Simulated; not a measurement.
The gradient vanishes at this geometry of GeH6Si2.

```xyz
9

Ge     0.2667     1.8155     0.0546
Si     1.7167    -0.1780    -0.0712
Si    -1.6960     0.3189     0.0754
H      1.5003    -1.0682     1.1200
H      3.1755     0.1651    -0.1141
H      1.4087    -0.9820    -1.3028
H     -1.7342    -0.5242    -1.1679
H     -2.9950     1.0636     0.1510
H     -1.6427    -0.6106     1.2549
```
Charge 0, spin multiplicity 1.

Question: Is this stationary point a minimum or a saddle point for PBE/def2-TZVP, restricted as run? Give the evidence from the Hessian.

Answer: Saddle of order 2, 121i, 95i cm⁻¹. Harmonic wavenumbers (cm⁻¹): 121i, 95i, 106, 299, 300, 302, 373, 427, 517, 792, 826, 882, 892, 910, 914, 2113, 2120, 2126, 2135, 2144, 2145. The lowest imaginary mode moves mainly H9, H4, H6, H7, H8. Stepping along it and relaxing lowers the energy by 0.93 kcal/mol: the bonds are kept (that point against this one: sorted bond angles differing by up to 11°; H–Si–Ge–Si torsions 26/89/157° against 60/180°), and the point group is then C2 (minimum). Another start of this set ends 5.38 kcal/mol lower than the final point ([SiH2]1[SiH2][GeH2]1; C2v).
